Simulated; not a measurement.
Born–Oppenheimer molecular dynamics of FH7OSi2 (11 atoms, charge 0, multiplicity 1). It starts at the highest image of a converged band, a first-order saddle point between two minima.

Theory: RKS BHLYP-D4/cc-pVDZ.

| Quantity | Value |
| --- | --- |
| ensemble | NVE (velocity Verlet) |
| time step | 0.5 fs |
| steps asked | 200 |
| starting velocities drawn for | 300 K |
| seed | 9214 |

First frame:

```xyz
11
Properties=species:S:1:pos:R:3
Si -0.366 -0.300 -0.664
F 1.115 1.088 -0.696
H 0.097 -0.697 -2.011
H -1.762 -0.866 -0.615
Si 0.725 -0.959 1.292
H -0.003 1.746 -0.681
O -1.029 1.457 -0.566
H 0.570 0.152 2.268
H 0.127 -2.189 1.881
H 2.167 -1.190 1.031
H -1.642 1.756 -1.239
```

Task: What does the run give?

Result: All steps were run.

```json
{
  "steps done": "200",
  "time covered": "100 fs",
  "mean temperature over the second half": "724 K",
  "spread of the potential energy over the second half": "11.5 meV per atom",
  "mean potential energy of the second half above the start": "-44.9 meV per atom"
}
```

The conserved energy stayed within 0.22 meV per atom of its start (net change -0.17 meV per atom), so the integration is sound. The kinetic energy rose, since the run started high on the potential surface and went downhill. It ends in pieces (FH + H6OSi2), so much of that is their flight and rotation, not heat. A run of 0.1 ps of so small a system gives no equilibrium averages. The orbitals stay closed-shell, which can raise the energy where a bond breaks towards radicals; this wasn't checked here.

Task: What happens to the structure?

Result: Between its relaxed ends the band would form Si1–O7, F2–H6 and break Si1–F2, H6–O7. These pairs go: Si1–O7 1.88 → 1.68 Å, F2–H6 1.30 → 0.90 Å, Si1–F2 2.03 → 4.06 Å, H6–O7 1.07 → 2.62 Å. In the last frame they stand as after the step (other bonds may differ from the relaxed reactants and products). It ends as FH + H6OSi2. Pairs count as bonded within 1.25 times the sum of covalent radii (0.12 Å more for H–H). The details hang on the random start.

Task: How do temperature and energy run in time?

Result: 
| time (fs) | T (K) | potential energy less start (eV) | conserved less start (meV/atom) |
| --- | --- | --- | --- |
| 0 | 300 | 0.000 | 0.00 |
| 3 | 210 | 0.106 | 0.07 |
| 6 | 152 | 0.173 | 0.05 |
| 9 | 86 | 0.250 | 0.06 |
| 12 | 71 | 0.268 | 0.08 |
| 15 | 167 | 0.155 | 0.03 |
| 18 | 178 | 0.143 | 0.07 |
| 21 | 217 | 0.097 | 0.04 |
| 24 | 237 | 0.073 | 0.06 |
| 27 | 306 | -0.006 | 0.06 |
| 30 | 403 | -0.119 | 0.06 |
| 33 | 555 | -0.297 | -0.04 |
| 36 | 585 | -0.331 | 0.09 |
| 39 | 669 | -0.430 | -0.07 |
| 42 | 746 | -0.520 | -0.14 |
| 45 | 754 | -0.527 | 0.09 |
| 48 | 788 | -0.567 | 0.07 |
| 51 | 872 | -0.666 | -0.11 |
| 54 | 829 | -0.615 | 0.03 |
| 57 | 800 | -0.579 | 0.20 |
| 60 | 843 | -0.632 | 0.01 |
| 63 | 841 | -0.630 | -0.06 |
| 66 | 792 | -0.572 | 0.09 |
| 69 | 752 | -0.524 | 0.10 |
| 72 | 802 | -0.586 | -0.14 |
| 75 | 774 | -0.552 | -0.08 |
| 78 | 700 | -0.464 | 0.13 |
| 81 | 741 | -0.514 | -0.12 |
| 84 | 710 | -0.479 | -0.16 |
| 87 | 610 | -0.359 | 0.09 |
| 90 | 571 | -0.314 | 0.13 |
| 93 | 578 | -0.323 | -0.04 |
| 96 | 570 | -0.315 | -0.05 |
| 99 | 524 | -0.259 | 0.13 |

The run took 3.8 min on 2 threads of AMD EPYC 9R45 96-Core Processor (Zen 5), with other jobs on the host, peak memory 0.23 GiB.
